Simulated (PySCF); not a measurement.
# Nuclear quadrupole coupling in Cu(CNMe)(N(SiH3)2)

Compound: Cu(CNMe)(N(SiH3)2), C2H9CuN2Si2 (singlet state).
Structure used (PBE0-D3(BJ)/def2-SVP), in Å, numbered top down from 1:
```
atom  x, y, z in Å
Cu1    0.013   -0.003    0.061
C2     0.010   -0.010    1.885
N3     0.002   -0.010    3.050
C4    -0.009   -0.011    4.456
H5     0.465   -0.928    4.833
H6    -1.045    0.034    4.822
H7     0.543    0.862    4.834
N8     0.015    0.001   -1.786
Si9    0.019    1.530   -2.573
Si10  -0.019   -1.524   -2.580
H11    1.215    1.751   -3.461
H12    0.035    2.634   -1.552
H13   -1.187    1.767   -3.441
H14   -1.226   -1.722   -3.457
H15   -0.042   -2.632   -1.564
H16    1.175   -1.774   -3.460
```

Field gradients from the PBE0/pcSseg-1 (pcSseg-2 on Cu) density (PySCF, non-relativistic), principal values in atomic units, ordered |Vxx| ≤ |Vyy| ≤ |Vzz|:

| atom | Vxx | Vyy | Vzz |
| --- | --- | --- | --- |
| Cu1 | 0.4346 | 0.7891 | -1.2237 |
| N3 | -0.0525 | -0.0970 | 0.1495 |
| N8 | 0.0992 | 0.3416 | -0.4408 |

Task: Find the asymmetry η = (Vxx − Vyy)/Vzz and the couplings χ = eQV/h (234.96 MHz × Q in barn × V in au), with Q(63Cu) = −0.22 b, Q(14N) = 0.02044 b.

Result: 
```tsv
atom	environment	nucleus	η	χzz (MHz)	χxx (MHz)	χyy (MHz)
Cu1	copper bonded to C and N	63Cu	0.29	63.25	-22.47	-40.79
N3	nitrogen bonded to 2 C	14N	0.30	0.718	-0.252	-0.466
N8	nitrogen bonded to Cu and 2 Si	14N	0.55	-2.117	0.477	1.640
```

Task: What is Vzz at N8 in SI units (1 au = 9.71736 × 10²¹ V/m²)?

Result: -0.4408 au = -4.283 × 10²¹ V/m².

Task: What couplings would deuterons (Q(2H) = 0.00286 b) have in place of the hydrogens, at this geometry?

Result: 
```json
{"atom": "H5", "bonded to": "C4", "bond length (Å)": "1.099", "Vzz (au)": "0.2818", "η": "0.08", "χzz (kHz)": "189"}
{"atom": "H6", "bonded to": "C4", "bond length (Å)": "1.100", "Vzz (au)": "0.2815", "η": "0.08", "χzz (kHz)": "189"}
{"atom": "H7", "bonded to": "C4", "bond length (Å)": "1.099", "Vzz (au)": "0.2818", "η": "0.08", "χzz (kHz)": "189"}
{"atom": "H11", "bonded to": "Si9", "bond length (Å)": "1.505", "Vzz (au)": "0.1338", "η": "0.02", "χzz (kHz)": "90"}
{"atom": "H12", "bonded to": "Si9", "bond length (Å)": "1.503", "Vzz (au)": "0.1355", "η": "0.05", "χzz (kHz)": "91"}
{"atom": "H13", "bonded to": "Si9", "bond length (Å)": "1.505", "Vzz (au)": "0.1338", "η": "0.02", "χzz (kHz)": "90"}
{"atom": "H14", "bonded to": "Si10", "bond length (Å)": "1.505", "Vzz (au)": "0.1338", "η": "0.03", "χzz (kHz)": "90"}
{"atom": "H15", "bonded to": "Si10", "bond length (Å)": "1.503", "Vzz (au)": "0.1356", "η": "0.05", "χzz (kHz)": "91"}
{"atom": "H16", "bonded to": "Si10", "bond length (Å)": "1.505", "Vzz (au)": "0.1338", "η": "0.02", "χzz (kHz)": "90"}
```

Geometry: PBE0-D3(BJ)/def2-SVP; no solvent, vibrations or thermal averaging. A larger basis could move these couplings by a tenth or more. Field gradients at transition-metal nuclei can change strongly with the functional.

The PBE0/pcSseg-1 Cu:pcSseg-2 NMR shielding run behind this (16 atoms in its input) needed 2.5 min on one thread of AMD EPYC, with a peak memory of 1.2 GiB. The host was shared with other jobs, which can slow a run.
